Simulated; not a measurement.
## Molecular dynamics of H17O8F

Input:

```yaml
accuracy: low
crystal:
  lattice:
    - [6.029485, 0.0, 0.0]
    - [0.0, 6.029485, 0.0]
    - [0.0, 0.0, 6.029485]
  atoms:
    - { symbol: O, position: [0.7437873, 0.00839894, 0.98533667] }
    - { symbol: H, position: [0.74359068, 0.16679235, 0.98596649] }
    - { symbol: H, position: [0.65429037, -0.0455359, 0.85707987] }
    - { symbol: O, position: [0.75671377, 0.6039183, 0.29837957] }
    - { symbol: H, position: [0.7165181, 0.60680336, 0.14861575] }
    - { symbol: H, position: [0.87011605, 0.49066271, 0.294677] }
    - { symbol: O, position: [0.31376462, 0.27388648, 0.79964521] }
    - { symbol: H, position: [0.27784076, 0.16104622, 0.92559381] }
    - { symbol: H, position: [0.37116744, 0.16200889, 0.67891149] }
    - { symbol: O, position: [0.12032732, 0.94960681, 0.16046484] }
    - { symbol: H, position: [0.20122788, 0.82908576, 0.23505201] }
    - { symbol: H, position: [0.0208327, 0.86676325, 0.03877857] }
    - { symbol: O, position: [0.35831716, 0.60692619, 0.44413429] }
    - { symbol: H, position: [0.52457278, 0.57901515, 0.40933425] }
    - { symbol: H, position: [0.27923909, 0.47025487, 0.42748565] }
    - { symbol: O, position: [0.89970157, 1.16250983, 0.4815119] }
    - { symbol: H, position: [0.9645765, 1.04723805, 0.37006001] }
    - { symbol: H, position: [0.9967221, 1.15692984, 0.60757324] }
    - { symbol: O, position: [0.47942704, -0.00266566, 0.5410839] }
    - { symbol: H, position: [0.6373114, 0.01066603, 0.49452867] }
    - { symbol: H, position: [0.41814875, -0.14498781, 0.47964597] }
    - { symbol: O, position: [1.03836177, 0.70568941, 0.78638289] }
    - { symbol: H, position: [0.89379729, 0.63731896, 0.76146493] }
    - { symbol: H, position: [1.15182634, 0.59680006, 0.84678057] }
    - { symbol: F, position: [0.61967309, 0.4737482, 0.90667107] }
    - { symbol: H, position: [0.47073436, 0.39401061, 0.83871581] }
basis:
  ecutwfc: 420.0
kpoints:
  mp_grid: { grid: [1, 1, 1] }
hamiltonian:
  xc: pbesol
scf:
  occupations: { method: fermi_dirac, width: 0.02 }
  lower_state_search: "off"
  max_iter: 69
md:
  timestep: 5.0
  n_steps: 200
  ensemble: nvt_langevin
  temperature: 500.0
  initial_velocities: maxwell_boltzmann
  seed: 385600
  friction: 0.01
```

Command:

```bash
$ dft run input.yaml --threads 1 --pin off --max-ram 3072MiB --backend cpu --events-out ev --progress --plain --runs-dir out
```

It goes on from the last frame of an earlier run, with new velocities.

Output, in part (step lines):

```
md step     0: t =     0.00 fs  T =   480.8 K  F+E_penalty+E_count = -5556.30019003 eV  E_kin = 1.615750 eV  (9 SCF iters)
md step     1: t =     5.00 fs  T =  8105.2 K  F+E_penalty+E_count = -5549.85447539 eV  E_kin = 27.239700 eV  (11 SCF iters)
md step     2: t =    10.00 fs  T = 492453.6 K  F+E_penalty+E_count = -5499.64655735 eV  E_kin = 1655.018239 eV  (31 SCF iters)
md step     3: t =    15.00 fs  T = 5100274.5 K  F+E_penalty+E_count = -5355.89468902 eV  E_kin = 17140.798528 eV  (30 SCF iters)
md step     4: t =    20.00 fs  T = 12455543.7 K  F+E_penalty+E_count = -5508.71867056 eV  E_kin = 41860.092619 eV  (26 SCF iters)
md step     5: t =    25.00 fs  T = 13253955.0 K  F+E_penalty+E_count = -5302.03980243 eV  E_kin = 44543.361321 eV  (20 SCF iters)
md step     6: t =    30.00 fs  T = 26368173.0 K  F+E_penalty+E_count = -5353.45898995 eV  E_kin = 88617.100220 eV  (24 SCF iters)
md step     7: t =    35.00 fs  T = 54195097.9 K  F+E_penalty+E_count = -5260.83097442 eV  E_kin = 182136.715609 eV  (26 SCF iters)
md step     8: t =    40.00 fs  T = 58999586.5 K  F+E_penalty+E_count = -5403.26044584 eV  E_kin = 198283.448786 eV  (32 SCF iters)
md step     9: t =    45.00 fs  T = 53736514.4 K  F+E_penalty+E_count = -5483.87184955 eV  E_kin = 180595.526551 eV  (23 SCF iters)
md step    10: t =    50.00 fs  T = 51357733.4 K  F+E_penalty+E_count = -5423.65618179 eV  E_kin = 172601.014660 eV  (23 SCF iters)
md step    11: t =    55.00 fs  T = 49994670.1 K  F+E_penalty+E_count = -5430.28134991 eV  E_kin = 168020.085978 eV  (24 SCF iters)
md step    12: t =    60.00 fs  T = 46279471.7 K  F+E_penalty+E_count = -5487.90285444 eV  E_kin = 155534.195945 eV  (26 SCF iters)
md step    13: t =    65.00 fs  T = 40629303.5 K  F+E_penalty+E_count = -5313.58153845 eV  E_kin = 136545.336833 eV  (44 SCF iters)
md step    14: t =    70.00 fs  T = 38365841.3 K  F+E_penalty+E_count = -5508.73433182 eV  E_kin = 128938.383844 eV  (28 SCF iters)
md step    15: t =    75.00 fs  T = 37854584.9 K  F+E_penalty+E_count = -5411.20405073 eV  E_kin = 127220.173774 eV  (27 SCF iters)
md step    16: t =    80.00 fs  T = 42661809.6 K  F+E_penalty+E_count = -5493.03642261 eV  E_kin = 143376.102113 eV  (22 SCF iters)
md step    17: t =    85.00 fs  T = 38687665.6 K  F+E_penalty+E_count = -5483.58375867 eV  E_kin = 130019.958124 eV  (32 SCF iters)
md step    18: t =    90.00 fs  T = 34924807.9 K  F+E_penalty+E_count = -5470.61490920 eV  E_kin = 117373.896477 eV  (36 SCF iters)
md step    19: t =    95.00 fs  T = 38421328.6 K  F+E_penalty+E_count = -5267.87638855 eV  E_kin = 129124.863204 eV  (46 SCF iters)
md step    20: t =   100.00 fs  T = 58389993.4 K  F+E_penalty+E_count = -5469.27084350 eV  E_kin = 196234.752523 eV  (23 SCF iters)
md step    21: t =   105.00 fs  T = 53438453.5 K  F+E_penalty+E_count = -5493.00921207 eV  E_kin = 179593.815615 eV  (26 SCF iters)
md step    22: t =   110.00 fs  T = 48863079.4 K  F+E_penalty+E_count = -5466.32601504 eV  E_kin = 164217.081435 eV  (35 SCF iters)
md step    23: t =   115.00 fs  T = 68633813.0 K  F+E_penalty+E_count = -4777.79532511 eV  E_kin = 230661.771456 eV  (24 SCF iters)
md step    24: t =   120.00 fs  T = 131307068.5 K  F+E_penalty+E_count = -5475.89841671 eV  E_kin = 441291.539802 eV  (22 SCF iters)
```

The calculation hadn't finished when its time ran out. The temperature shot up to 1.3e+08 K, far beyond the bath's, so the integration failed: the time step of 5 fs is too long for the fastest motions that this run met, and the later frames carry no physical meaning.

Mean squared displacements from the first frame to the last, about the centre of mass: O 18487.84 Å², H 1025668.78 Å², F 2298.98 Å².

Last frame:

```xyz
26
Lattice="6.0295 0.0000 0.0000 0.0000 6.0295 0.0000 0.0000 0.0000 6.0295" Properties=species:S:1:pos:R:3
O -51.326 -47.652 10.387
H 407.900 223.525 158.379
H -45.212 -11.486 -60.673
O -50.926 -88.593 116.703
H -83.923 4.428 -192.161
H 1019.550 3150.337 -954.216
O 110.783 -148.209 38.577
H 58.715 -597.120 -121.955
H -16.071 10.912 -187.398
O 77.420 54.062 -39.222
H 192.065 46.013 1.553
H -25.968 31.564 -40.040
O 7.428 12.991 1.319
H 262.023 -347.422 -211.967
H -295.486 -33.010 -246.516
O -9.155 -54.826 -36.702
H -1318.065 -833.122 -344.883
H 757.724 -131.456 945.796
O 56.012 36.033 -10.555
H 20.840 24.583 -4.681
H -67.137 -13.313 42.225
O -134.043 205.026 53.443
H 74.546 -478.740 8.962
H -76.244 -247.005 48.200
F -29.664 0.967 -28.948
H 178.135 193.562 158.205
```

Time of the run: 41 min on 1 thread of Intel(R) Xeon(R) Platinum 8488C (Sapphire Rapids), on a shared host, peak memory 0.46 GiB.
